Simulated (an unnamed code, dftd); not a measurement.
System: BN$_{2}$H$_{4}$F, charge 0, singlet. BN2H4F (SMILES NB(F)N).
B3LYP-D3(BJ)/def2-TZVP minimum from the unnamed code:
```xyz
8

B     -0.0101    -0.0116    -0.0062
F     -0.8331    -0.9610    -0.5147
N     -0.0496     1.2712    -0.5939
H     -0.6642     1.4760    -1.3611
H      0.5148     2.0460    -0.2977
N      0.8237    -0.3782     1.0722
H      1.4694     0.2429     1.5236
H      0.8098    -1.3081     1.4510
```
Charge 0, spin multiplicity 1.

Quantity: enthalpy of formation at 298 K (by atomisation, with harmonic B3LYP-D3(BJ) thermal terms and the atoms' measured values of the G2/97 table; no spin-orbit terms), in kcal/mol. UHF or UKS for unpaired electrons; spin-orbit terms are left out. Correlated methods leave the cores frozen. Rows without X2C or -DK are non-relativistic. CBS(X,Y): correlation extrapolated as X^-3, Hartree-Fock from the larger set. A bracket is a step between two methods taken in the basis named. The functionals are non-relativistic, so their misses hold any scalar relativity. 'core' is core correlation in cc-pwCVTZ, 'X2C' scalar relativity in cc-pVTZ-DK, both at CCSD(T). Where a partner has so few electrons that a lower coupled-cluster level is exact, that level stands in.

| level | program | enthalpy of formation at 298 K (kcal/mol) | difference against the last row |
|---|---|---|---|
| HF/cc-pVDZ | unnamed code | 95.7 | 241.2 |
| HF/cc-pVTZ | unnamed code | 76.5 | 222.0 |
| PBE-D4/def2-TZVPD | unnamed code + dftd4 | -163.8 | -18.3 |
| B3LYP-D3(BJ)/def2-TZVPD | unnamed code + dftd3 | -149.4 | -3.9 |
| PBE0/def2-TZVPD | unnamed code | -142.7 | 2.8 |
| r2SCANh/def2-TZVPD | unnamed code | -135.9 | 9.6 |
| CAM-B3LYP/def2-TZVPD | unnamed code | -152.2 | -6.7 |
| wB97X-V/def2-TZVPD | unnamed code | -145.9 | -0.4 |
| wB97M-V/def2-TZVPD | unnamed code | -148.7 | -3.2 |
| MP2/cc-pVDZ | unnamed code | -85.1 | 60.4 |
| CCSD(T)/cc-pVQZ | unnamed code | -133.5 | 12.0 |
| CCSDT(Q)/cc-pVDZ | unnamed code | -69.2 | 76.3 |
| CCSD(T)/CBS(cc-pVTZ,cc-pVQZ) + [CCSDT(Q) - CCSD(T)]/cc-pVDZ + core + X2C | unnamed code | -145.5 | 0.0 |
